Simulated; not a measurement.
Reactions of `[NH2][Cd][OH]`.

Computed with an electronic-structure code on PBE0-D4/def2-TZVP structures; ΔE is electronic, products minus reactants. CCSD(T)/CBS adds triple-zeta CCSD(T) − MP2 to the extrapolated MP2 energy (def2 sets, frozen cores). This one scheme is used for every species. Functionals use def2-TZVPP. Elements past krypton have def2 core potentials. For Br, Cd, Ge, In outer-core shells are correlated without core-valence functions, which leaves a few kJ/mol of doubt a bond. Scalar relativity is left out up to krypton. One conformer a species, not always the lowest.

```json
{"reaction": "`[NH2][Cd][OH]` + CH₃OH → `C[O][Cd][OH]` + NH₃", "CCSD/CBS(def2) (eV)": "-0.04", "ωB97X-V (eV)": "-0.08", "MP2/CBS(def2) (eV)": "0.00", "CCSD(T)/CBS(def2) (eV)": "-0.04"}
{"reaction": "`[NH2][Cd][OH]` + `C[S][In]([F])[F]` → `C[S][Cd][OH]` + `[NH2][In]([F])[F]`", "CCSD/CBS(def2) (eV)": "-0.18", "ωB97X-V (eV)": "-0.15", "MP2/CBS(def2) (eV)": "-0.15", "CCSD(T)/CBS(def2) (eV)": "-0.16"}
{"reaction": "`[NH2][Cd][OH]` + NH₃ → `[NH2][Cd][NH2]` + H₂O", "CCSD/CBS(def2) (eV)": "0.18", "ωB97X-V (eV)": "0.21", "MP2/CBS(def2) (eV)": "0.14", "CCSD(T)/CBS(def2) (eV)": "0.17"}
{"reaction": "`[NH2][Cd][OH]` + `CC` → `C[CH2][Cd][OH]` + NH₃", "CCSD/CBS(def2) (eV)": "0.15", "ωB97X-V (eV)": "0.17", "MP2/CBS(def2) (eV)": "0.10", "CCSD(T)/CBS(def2) (eV)": "0.13"}
{"reaction": "`[NH2][Cd][OH]` + `[NH2][Ge][Cl]` → `[OH][Cd][Cl]` + `[NH2][Ge][NH2]`", "CCSD/CBS(def2) (eV)": "-0.63", "ωB97X-V (eV)": "-0.59", "MP2/CBS(def2) (eV)": "-0.53", "CCSD(T)/CBS(def2) (eV)": "-0.57"}
{"reaction": "`[NH2][Cd][OH]` + `O[SiH3]` → `[OH][Cd][O][SiH3]` + NH₃", "CCSD/CBS(def2) (eV)": "-0.39", "ωB97X-V (eV)": "-0.40", "MP2/CBS(def2) (eV)": "-0.33", "CCSD(T)/CBS(def2) (eV)": "-0.37"}
{"reaction": "`[NH2][Cd][OH]` + HBr → `[NH2][Cd][Br]` + H₂O", "CCSD/CBS(def2) (eV)": "-1.53", "ωB97X-V (eV)": "-1.45", "MP2/CBS(def2) (eV)": "-1.49", "CCSD(T)/CBS(def2) (eV)": "-1.48"}
{"reaction": "`[NH2][Cd][OH]` + CH₃SH → `C[S][Cd][NH2]` + H₂O", "CCSD/CBS(def2) (eV)": "-0.77", "ωB97X-V (eV)": "-0.70", "MP2/CBS(def2) (eV)": "-0.83", "CCSD(T)/CBS(def2) (eV)": "-0.78"}
```

Largest T1 diagnostic: 0.017, for `C[O][Cd][OH]`.

Wall times of runs on species here (2 to 10 atoms): PBE0-D4/def2-TZVPP single point (20 runs), 0.2 to 3.1 s each on 2 to 4 threads; wB97X-V/def2-TZVPP single point (20 runs), 0.5 to 8 s each on 2 to 4 threads; PBE0-D4/def2-TZVP relaxation (20 runs), 0.8 to 83 s each on 2 to 4 threads; CCSD(T)/def2-TZVPP single point (20 runs), 0.3 s to 4.1 min each on 2 to 4 threads, plus one NVIDIA H100 GPU for one of the runs; PBE0-D4/def2-TZVP vibrational analysis (20 runs), 0.8 s to 2.1 min each on 2 to 4 threads. They ran on various AMD EPYC, Arm Neoverse and Intel Xeon processors (where recorded). Some hosts and some GPUs were shared, so the times are rough. The program was a development build.
